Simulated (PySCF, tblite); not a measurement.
Isomers of C7H8FS (doublet state), one GFN2-xTB conformer each. Single-point energies are computed at B3LYP/pcH-1 (PySCF, gas phase, no added dispersion term), electronic only. GFN2-xTB treats the open shell by occupation alone, and not every SCF solution was tested for stability.

```csv
SMILES,GFN2-xTB relative energy (kJ/mol)
C/[C]=C\CCC(F)=C=S,273.6
CSC1=CC=C[CH][C@@H]1F,0.0
```

Conformers: `[CH3:1]/[C:2]=[CH:3]\[CH2:4][CH2:5][C:6]([F:7])=[C:8]=[S:9]` (doublet state) with C2–C3–C4–C5 -88°, C3–C4–C5–C6 66°, C4–C5–C6–F7 78°; `[CH3:1][S:2][C:3]1=[CH:4][CH:5]=[CH:6][CH:7][C@@H:8]1[F:9]` (doublet state) with C1–S2–C3–C4 174°.

Task: What does B3LYP/pcH-1 give for the same structures?

Result: 
| SMILES | B3LYP/pcH-1 E (Eh) | B3LYP/pcH-1 (kJ/mol) | GFN2-xTB (kJ/mol) | point group |
| --- | --- | --- | --- | --- |
| CSC1=CC=C[CH][C@@H]1F | -769.56521 | 0.0 | 0.0 | C1 |
| C/[C]=C\CCC(F)=C=S | -769.46477 | 263.7 | 273.6 | C1 |

Both levels put the same isomer lowest. 

Task: What happens when harmonic zero-point energies from GFN2-xTB frequencies are added?

Result: 
| SMILES | ZPE (kJ/mol) | electronic (kJ/mol) | with ZPE (kJ/mol) |
| --- | --- | --- | --- |
| CSC1=CC=C[CH][C@@H]1F | 332.6 | 0.0 | 0.0 |
| C/[C]=C\CCC(F)=C=S | 326.0 | 263.7 | 257.0 |

The zero-point energies span 6.6 kJ/mol. The order is unchanged.

Wall time of the runs with 17 atoms in the input: PySCF (2 runs), 2.1 to 2.8 min each. They ran on one thread of Arm Neoverse V1 or Arm Neoverse V2. The times give a sense of scale. The hosts were shared with other jobs.
